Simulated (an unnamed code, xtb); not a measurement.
One start relaxed at several levels (xtb for GFN2-xTB, else the unnamed code in def2-TZVP; the unnamed code runs restricted): B2Br4, start arrangement: two intended bridges, planar ring.

```xyz
6

B     -0.4728    -1.0022    -1.0549
B      0.4728     1.0022     1.0549
Br    -1.1032    -2.3385    -2.4615
Br     1.1032     2.3385     2.4615
Br    -0.0837     1.1663    -1.0705
Br     0.0837    -1.1663     1.0705
```
Charge 0, spin multiplicity 1.

The start has about D2h symmetry, which a relaxation tends to keep; saddle points are then followed down their imaginary modes, and whether a run stops on one can hang on numerical noise. Bonds are judged by distance (1.2 times the sum of covalent radii, 1.32 for bridging hydrogen, 1.5 where pieces are held stiffly; atoms across a flat four-ring of two O, N, S or halogen bridges, and doubly bridged s-block atoms, are not joined).

```
level                                first stationary point  lowering from it (kcal/mol)                                                                           final structure  point group  B–B bonds (Å)  B–Br bonds (Å)  lowest mode (cm⁻¹)  rough cost (core-s, shared machine)
-----------  ----------------------------------------------  ---------------------------  ----------------------------------------------------------------------------------------  -----------  -------------  --------------  ------------------  -----------------------------------
GFN2-xTB                 saddle of order 2, 476i, 324i cm⁻¹                        106.9  three-dimensional, 5 bonds (2 B with 3 neighbours, 4 Br with 1 neighbour) BrB(Br)B(Br)Br           D2          1.679           1.896                   6                                    -
PBE0-D3(BJ)  saddle of order 4, 369i, 310i, 297i, 253i cm⁻¹                        141.0  three-dimensional, 5 bonds (2 B with 3 neighbours, 4 Br with 1 neighbour) BrB(Br)B(Br)Br            …              …               …                  20                                 3000
```

Task: Estimate the withheld PBE0-D3(BJ) entries.

Result: 
- PBE0-D3(BJ), point group: D2d
- PBE0-D3(BJ), B–B bonds (Å): 1.670
- PBE0-D3(BJ), B–Br bonds (Å): 1.899
